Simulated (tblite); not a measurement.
Compound: C5H11GeN.
Numbering: `[CH3:1][C@@H:2]1[CH:3]=[C:4]([GeH3:5])[CH2:6][NH:7]1` (hydrogens: H8, H9, H10 on C1; H11 on C2; H12 on C3; H13, H14, H15 on Ge5; H16, H17 on C6; H18 on N7)

Computed with GFN2-xTB (tblite), gas phase: L-BFGS steps from a force-field or distance-geometry start until the largest atomic force falls under 0.01 eV/Å.

Step 51: E = -574.7568 eV
```
atom  x, y, z in Å  |  force x, y, z in eV/Å
C1     -2.4267    0.8132   -0.1170    0.028  -0.020  -0.001
C2     -1.2272    0.2981    0.6740    0.012   0.009   0.001
C3      0.0779    0.8940    0.2163    0.020   0.004  -0.048
C4      0.9825   -0.0441   -0.0279    0.017  -0.040   0.016
Ge5     2.8117    0.1464   -0.6182    0.009   0.000  -0.017
C6      0.3872   -1.3925    0.2874   -0.030  -0.022   0.023
N7     -1.0306   -1.1530    0.5495   -0.013   0.035  -0.018
H8     -2.2817    0.6446   -1.1831    0.026   0.007  -0.014
H9     -3.3320    0.2972    0.1947   -0.002   0.030   0.033
H10    -2.5482    1.8807    0.0537   -0.040  -0.028  -0.018
H11    -1.3817    0.5397    1.7375   -0.007  -0.046   0.034
H12     0.2118    1.9554    0.1105   -0.009   0.045   0.005
H13     3.6824   -0.8242    0.1138    0.007   0.044  -0.005
H14     2.9409   -0.1662   -2.0771    0.001   0.002   0.020
H15     3.3098    1.5351   -0.3920    0.008  -0.024  -0.012
H16     0.8593   -1.7907    1.1961    0.006  -0.019   0.029
H17     0.5461   -2.1248   -0.5101   -0.004   0.025  -0.017
H18    -1.5905   -1.5026   -0.2197   -0.030  -0.001  -0.012
```

Step 52: E = -574.7575 eV
```
atom  x, y, z in Å  |  force x, y, z in eV/Å
C1     -2.4217    0.8144   -0.1213    0.044  -0.028   0.010
C2     -1.2278    0.2968    0.6781    0.021   0.007   0.013
C3      0.0796    0.8925    0.2257    0.012   0.008  -0.052
C4      0.9826   -0.0464   -0.0227    0.015  -0.016   0.013
Ge5     2.8097    0.1490   -0.6202   -0.014  -0.007  -0.008
C6      0.3863   -1.3958    0.2875   -0.042   0.001   0.012
N7     -1.0307   -1.1547    0.5554   -0.034   0.040  -0.051
H8     -2.2695    0.6433   -1.1861    0.021   0.005  -0.009
H9     -3.3311    0.3023    0.1858    0.006   0.035   0.030
H10    -2.5395    1.8830    0.0461   -0.043  -0.035  -0.016
H11    -1.3879    0.5363    1.7413   -0.011  -0.032   0.024
H12     0.2133    1.9552    0.1227   -0.005   0.010   0.008
H13     3.6856   -0.8114    0.1175    0.018   0.037  -0.004
H14     2.9358   -0.1738   -2.0769    0.002  -0.001   0.017
H15     3.3005    1.5418   -0.4066    0.011  -0.017  -0.008
H16     0.8623   -1.8009    1.1914   -0.008  -0.019   0.015
H17     0.5384   -2.1211   -0.5174    0.013   0.012  -0.011
H18    -1.5948   -1.5040   -0.2120   -0.006  -0.002   0.017
```

Task: Estimate the geometry and energy of step 53. (The exact step hangs on the optimiser's Hessian estimate; all steps are aligned on step 52, rigid shifts and turns removed.)

Result: E = -574.7582 eV, largest force 0.076 eV/Å
```
atom  x, y, z in Å  |  force x, y, z in eV/Å
C1     -2.4184    0.8157   -0.1230    0.039  -0.016   0.020
C2     -1.2281    0.2947    0.6795    0.031   0.008   0.021
C3      0.0813    0.8904    0.2304   -0.008   0.014  -0.037
C4      0.9835   -0.0496   -0.0176    0.015   0.011   0.005
Ge5     2.8086    0.1509   -0.6218   -0.035  -0.012   0.006
C6      0.3849   -1.3989    0.2901   -0.033   0.038  -0.005
N7     -1.0319   -1.1565    0.5546   -0.049   0.041  -0.042
H8     -2.2644    0.6435   -1.1872    0.020  -0.004  -0.015
H9     -3.3314    0.3097    0.1831    0.011   0.027   0.026
H10    -2.5319    1.8852    0.0419   -0.040  -0.031  -0.010
H11    -1.3917    0.5284    1.7436   -0.007  -0.009   0.016
H12     0.2143    1.9544    0.1291   -0.001  -0.025   0.008
H13     3.6909   -0.7997    0.1189    0.029   0.025   0.001
H14     2.9311   -0.1783   -2.0763    0.002  -0.007   0.004
H15     3.2938    1.5462   -0.4185    0.011  -0.004  -0.003
H16     0.8599   -1.8059    1.1931   -0.009  -0.027   0.023
H17     0.5353   -2.1204   -0.5171    0.031  -0.018  -0.026
H18    -1.5946   -1.5034   -0.2146   -0.008  -0.009   0.010
```

The energy changes by -0.0007 eV. The first-order estimate −F·Δx gives -0.0010 eV and the mean of the old and new forces, exact on a quadratic surface, -0.0007 eV. The step makes an angle of 78° with the force vector and moves no atom by more than 0.014 Å.

The cost below is that of the whole relaxation. Time: 1.2 s wall. Hardware: one thread, Arm Neoverse N1 (aarch64), shared host.
